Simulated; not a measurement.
The numbers below are computed, except where a source is named.
Exchange energies: the exact (Fock) value of the Kohn-Sham orbitals and density-functional approximations, in hartree. Species: Pm43+ [Ar]; Cr+ [Ar] 3d5; Si2+ [Ne] 3s2; Yb2+ [Xe] 4f14. Code: a radial shooting solver on a logarithmic mesh with Libxc functionals. Model: non-relativistic Kohn-Sham, PBE, spin-polarised, spherical densities, point nucleus. Every spin shell is full or empty, so the densities are truly spherical. Functionals are evaluated on that one density, not self-consistently.

| functional | Pm43+ | Cr+ | Si2+ | Yb2+ |
|---|---|---|---|---|
| exact | -130.917 | -47.5466 | -19.7436 | -275.590 |
| LDA | -122.49 | -44.438 | -18.099 | -265.10 |
| B88 | -131.18 | -47.658 | -19.759 | -276.51 |
| revPBE | -130.84 | -47.553 | -19.745 | -275.61 |
| PW86 | -131.29 | -47.781 | -19.879 | -275.41 |
| OPTX | -131.89 | -47.835 | -19.750 | -281.08 |
| WC | -129.49 | -47.041 | -19.424 | -274.48 |
| SOGGA | -127.20 | -46.197 | -19.029 | -271.03 |
| B86b | -131.15 | -47.680 | -19.782 | -276.35 |
| G96 | -131.53 | -47.742 | -19.769 | -277.57 |
| APBE | -131.68 | -47.888 | -19.889 | -277.07 |
| TPSS | -131.09 | -47.679 | -19.808 | -275.21 |
| TASK | -127.44 | -46.262 | -19.143 | -270.72 |

Time and hardware: 4 timed runs behind this took 0.19 to 0.44 s of wall time each, on one thread (processor not recorded).
